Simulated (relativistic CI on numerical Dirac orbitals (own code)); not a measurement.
## Rf LXIX: sensitivity of the levels to the model

Base calculation: Dirac-Coulomb-Breit CI, orbitals from a KLI potential per configuration, QED by a radiative potential, unscaled Slater integrals.

Configurations in the expansion (outside the closed core [Ar] 3d10): 4s²4p⁶, 4s²4p⁵4d, 4s²4p⁵4f, 4s4p⁶4d, 4s4p⁶4f, 4s²4p⁵5s, 4p⁶4d4f, 4p⁶4d², 4p⁵4d³, 4p⁵4d²4f, 4p⁵4d²5s, 4p⁶4f², 4p⁵4d4f², 4p⁵4f³, 4p⁵4f²5s. Double excitations out of closed p, d and f shells are left out; levels of such configurations are missing from the list, as are those of other unlisted configurations, and high levels can miss mixing partners.

Variants: (1) configuration mixing switched off. Shifts of the energy above 4s²4p⁶ ¹S0, in eV, for the lowest level and the first level of each name with at least 55 % of one term (blank where a level changes its place among those of its configuration and J or its character, or is not in the variant):

```
        Level     Base   Δ(1)
   4s²4p⁶ ¹S0     0.00   0.00
4s²4p⁵4d ³P°0   259.63  -0.04
4s²4p⁵4d ³P°1   269.64  -0.04
4s²4p⁵4d ³F°4   380.08  +0.26
4s²4p⁵4d ³D°3   392.85  -0.02
4s²4p⁵4d ¹P°1   421.74  -0.03
 4s²4p⁵4f ³D1   694.12  +1.33
 4s²4p⁵4f ³D2   703.87  +0.68
 4s²4p⁵4f ³G5   735.13  -0.01
 4s²4p⁵4f ³F4   746.28  -0.01
 4s²4p⁵4f ¹D2   746.99  +0.29
4s²4p⁵4d ³F°2   868.65  +0.43
  4s4p⁶4d ³D1  1084.83  -1.25
  4s4p⁶4d ³D2  1090.54  -0.12
  4s4p⁶4d ³D3  1196.47  +1.65
  4s4p⁶4d ¹D2  1210.12  +0.38
 4s²4p⁵4f ³G3  1302.18  -0.06
 4s4p⁶4f ³F°2  1517.11  -0.40
 4s4p⁶4f ³F°3  1520.23  -0.09
 4s4p⁶4f ³F°4  1552.48  -0.14
 4s4p⁶4f ¹F°3  1558.86  +0.04
4s²4p⁵5s ³P°2  1655.05   0.00
```

At this charge energies of transitions that change n are usually good to better than 1 %, and those within a shell (Δn = 0) to a few per cent.

Ionisation energy from the two ground configurations alone: base 5124.11 eV. The NIST ASD value (theoretical) is 5130 eV.

LS names give the leading component of a level, which can be under half, so a name can repeat, a term be missing and a line seem to break the LS rules.

Time and hardware: of two timed runs behind this, the shorter needed 2.2 s of wall time and the longer 2.4 s, on one thread of AMD EPYC 7R43 (Zen 3). The hosts were shared with other jobs, which can slow a run.
